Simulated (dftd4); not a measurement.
Br3Ge, charge +1, singlet, geometry from GFN2-xTB (a state made from the parent by changing its charge); dftd4 with D4 for bp86.

Input for dftd4:
```
$ dftd4 mol.xyz --func bp86 --charge 1 --json dftd4.json --noedisp --grad

# file mol.xyz
4

Br     2.15381486    -0.76656861     0.03488864
Ge     0.00000000     0.00000000     0.00000000
Br    -1.74104207    -1.48206826    -0.00304627
Br    -0.41277279     2.24863687    -0.03184237
```

Output, abridged:

```
                    ____  _____ _____     ____  _  _
      -------------|  _ \|  ___|_   _|---|  _ \| || |------------
     |             | | | | |_    | | ___ | | | | || |_           |
     |             | |_| |  _|   | ||___|| |_| |__   _|          |
     |             |____/|_|     |_|     |____/   |_|            |
     |             ===================================           |
     |            E. Caldeweyher, S. Ehlert & S. Grimme          |
     |          Mulliken Center for Theoretical Chemistry        |
     |                    University of Bonn                     |
      -----------------------------------------------------------

Rational (Becke-Johnson) damping: bp86-D4-ATM
---------------------
  s6         1.0000
  s8         3.3550
  s9         1.0000
  a1         0.4365
  a2         4.9241
 alp        16.0000
--------------------

Dispersion energy:      -9.9841161057096E-03 Eh

Gradient norm:           1.2594332540329E-03 Eh/a0
--------------------------------------------------
     #    Z           dE/dx      dE/dy      dE/dz
--------------------------------------------------
     1   35 Br    6.850E-04 -2.438E-04  1.110E-05
     2   32 Ge    1.539E-13 -2.650E-13  5.009E-15
     3   35 Br   -5.537E-04 -4.713E-04 -9.688E-07
     4   35 Br   -1.313E-04  7.151E-04 -1.013E-05
--------------------------------------------------

Virial:
--------------------------------------------------
      component           x          y          z
--------------------------------------------------
          x       4.712E-03  6.732E-07  5.625E-05
          y       6.732E-07  4.712E-03 -5.639E-05
          z       5.625E-05 -5.639E-05  1.346E-06
--------------------------------------------------

[Info] Dispersion results written to 'dftd4.txt'
[Info] JSON dump of results written to 'dftd4.json'
```
